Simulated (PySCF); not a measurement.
# Ionisation energy of Th(76+) by level of theory

Th(76+) [Ne] 3s2 3p2 (3P) → Th(77+) [Ne] 3s2 3p1 (2P), as a difference of total energies. Calculation: PySCF 2.14, in an even-tempered Gaussian basis (16 s from 26 bohr⁻², ratio 2.5; 12 p from 34 bohr⁻², ratio 2.5; 4 d from 130 bohr⁻², ratio 2.7; 4 f from 190 bohr⁻², ratio 2.7); scalar relativity by spin-free X2C-1e. Correlated levels: outer shells: 1s2 frozen; virtual orbitals above 40 to 60 times the deepest correlated orbital energy dropped. The calculations carry no spin-orbit coupling.

| method | ionisation energy (eV) |
| --- | --- |
| UHF | 10154.2 |
| MP2 (outer shells) | 10155.0 |
| SCS-MP2 (outer shells) | 10154.8 |
| CCSD (outer shells) | 10155.0 |
| CCSD(T) (outer shells) | 10155.0 |

Spin-orbit coupling is strong in these open shells (close to jj coupling). The scalar numbers leave it out and a first-order estimate fails, so it can dominate the gap to the real levels.

Breit and QED terms and the two-electron picture change are absent.

For comparison: 10790 ± 110 eV (theoretical estimate listed by NIST; NIST Atomic Spectra Database, ionization energies).
